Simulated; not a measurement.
Computed with an electronic-structure code on PBE0-D4/def2-TZVP structures; ΔE is electronic, products minus reactants. CCSD(T)/CBS is the MP2 limit (def2-TZVPP, def2-QZVPP) plus CCSD(T) − MP2 in def2-TZVPP, frozen cores. Functionals use def2-TZVPP. B3LYP here is the variant with VWN-RPA as its local correlation; programs differ in this. HSE06 is defined as in plane-wave codes. For Br, Ge outer-core shells are correlated without core-valence functions, which leaves a few kJ/mol of doubt a bond. Scalar relativity is left out up to krypton. One conformer a species, not always the lowest.

`COBBr` + `CO[Si](C)(F)[GeH3]` → `COB(Br)OC` + `C[SiH](F)[GeH3]`  (redistribution)

`COBBr`:

```xyz
8

C     1.024    0.141   -0.497
O    -0.390    0.057   -0.547
B    -1.121   -0.155    0.546
Br   -3.028   -0.249    0.357
H     1.327    1.121   -0.868
H     1.395    0.003    0.522
H     1.440   -0.630   -1.146
H    -0.646   -0.288    1.634
```

`CO[Si](C)(F)[GeH3]`:

Z-matrix (Å, degrees):
```
C
O 1 1.411
H 1 1.096 2 111.7
H 1 1.091 2 108.2 3 119.3
H 1 1.094 2 111.0 3 -121.4
Si 2 1.632 1 125.8 3 50.1
F 6 1.608 2 109.0 1 62.4
C 6 1.848 2 107.1 1 179.9
Ge 6 2.389 2 111.6 1 -54.1
H 8 1.092 6 110.6 2 63.0
H 8 1.093 6 110.0 2 -56.7
H 8 1.092 6 110.8 2 -176.7
H 9 1.540 6 110.7 2 -61.4
H 9 1.539 6 112.1 2 59.0
H 9 1.539 6 110.6 2 179.2
```

`COB(Br)OC`:

Cartesian coordinates in Å:
```
C 0.332 2.124 -0.285
O -0.819 1.338 -0.551
B -0.807 0.019 -0.296
Br -2.432 -0.961 -0.697
O 0.283 -0.587 0.214
C 0.367 -1.968 0.508
H 0.092 3.150 -0.561
H 0.596 2.084 0.775
H 1.186 1.778 -0.872
H 1.367 -2.154 0.898
H 0.209 -2.569 -0.390
H -0.375 -2.253 1.257
```

`C[SiH](F)[GeH3]`:

Z-matrix (Å, degrees):
```
C
Si 1 1.858
H 1 1.094 2 110.0
H 1 1.093 2 110.7 3 119.4
H 1 1.092 2 111.3 3 -119.8
F 2 1.609 1 108.8 3 -177.7
Ge 2 2.382 1 112.3 3 62.6
H 2 1.488 1 110.4 3 -60.8
H 7 1.539 2 111.0 1 57.3
H 7 1.540 2 109.7 1 -61.8
H 7 1.537 2 111.6 1 178.4
```

| level | ΔE (kJ/mol) | difference from CCSD(T)/CBS |
| --- | --- | --- |
| PBE-D4 | -13.5 | -3.3 |
| revPBE-D4 | -13.1 | -2.9 |
| BLYP-D4 | -9.2 | 1.0 |
| B97M-V | -14.4 | -4.2 |
| PBE0-D4 | -14.4 | -4.2 |
| B3LYP-D4 | -10.2 | 0.0 |
| r2SCANh-D4 | -12.9 | -2.7 |
| r2SCAN0-D4 | -13.4 | -3.2 |
| HSE06-D4 | -14.4 | -4.2 |
| BHLYP-D4 | -10.6 | -0.4 |
| CAM-B3LYP-D4 | -11.1 | -0.9 |
| ωB97X-V | -12.0 | -1.8 |
| ωB97M-V | -11.7 | -1.5 |
| B2PLYP | -10.4 | -0.2 |
| PBE | -14.4 | -4.2 |
| revPBE | -12.8 | -2.6 |
| r2SCAN | -13.0 | -2.8 |
| PBE0 | -15.3 | -5.1 |
| B3LYP | -11.4 | -1.2 |
| r2SCANh | -13.3 | -3.1 |
| r2SCAN0 | -13.9 | -3.7 |
| HSE06 | -15.3 | -5.1 |
| BHLYP | -12.1 | -1.9 |
| CAM-B3LYP | -12.1 | -1.9 |
| LC-ωPBE | -14.0 | -3.8 |
| RPA@PBE/def2-TZVPP | -10.9 | -0.7 |
| HF/def2-SVP | -36.0 | -25.8 |
| MP2/def2-SVP | -36.2 | -26.0 |
| CCSD(T)/def2-SVP | -37.0 | -26.8 |
| HF/def2-TZVPP | -12.6 | -2.4 |
| MP2/def2-TZVPP | -10.5 | -0.3 |
| SCS-MP2/def2-TZVPP | -10.2 | 0.0 |
| CCSD/def2-TZVPP | -11.4 | -1.2 |
| CCSD(T)/def2-TZVPP | -11.3 | -1.1 |
| HF/def2-QZVPP | -11.7 | -1.5 |
| MP2/def2-QZVPP | -9.5 | 0.7 |
| SCS-MP2/def2-QZVPP | -9.3 | 0.9 |
| HF/CBS(def2) | -11.6 | -1.4 |
| MP2/CBS(def2) | -9.3 | 0.9 |
| CCSD/CBS(def2) | -10.3 | -0.1 |
| CCSD(T)/CBS | -10.2 | 0 |

Largest T1 diagnostic among the species: 0.012.

At CCSD(T), def2-SVP lies −26.8 kJ/mol from the extrapolated value and def2-TZVPP −1.1 kJ/mol. Leaving LDA and LC-ωPBE aside and taking each functional with its dispersion term where it has one, the values spread over 5.3 kJ/mol, from HSE06-D4 to BLYP-D4. LDA lies −5.5 kJ/mol from PBE without D4.

CCSD(T)/CBS has its own doubt, a few kJ/mol and more with outer-core shells, so smaller differences from it don't rank the levels.

Wall-clock times of runs on species here (8 to 15 atoms): PBE0-D4/def2-TZVPP single point (4 runs), 1.4 to 13 s each on 2 to 4 threads, plus one NVIDIA H100 GPU for 2 of the runs; r2SCANh-D4/def2-TZVPP single point (4 runs), 2.1 to 14 s each on 2 to 4 threads, plus one NVIDIA H100 GPU for 2 of the runs; r2SCAN0-D4/def2-TZVPP single point (4 runs), 2 to 15 s each on 2 to 4 threads, plus one NVIDIA H100 GPU for 2 of the runs; CCSD(T)/def2-SVP single point (4 runs), 2.5 to 16 s each on 2 to 4 threads, plus one NVIDIA H100 GPU for 2 of the runs; MP2/def2-QZVPP single point (4 runs), 9 to 27 s each on 2 to 4 threads, plus one NVIDIA H100 GPU for 2 of the runs; PBE0-D4/def2-TZVP vibrational analysis (4 runs), 51 s to 4.8 min each on 2 to 4 threads, plus one NVIDIA H100 GPU for 2 of the runs. They ran on AMD EPYC 7R13 or Intel Xeon Platinum 8259CL (where recorded). Some hosts and some GPUs were shared with other jobs. The program was a development build.
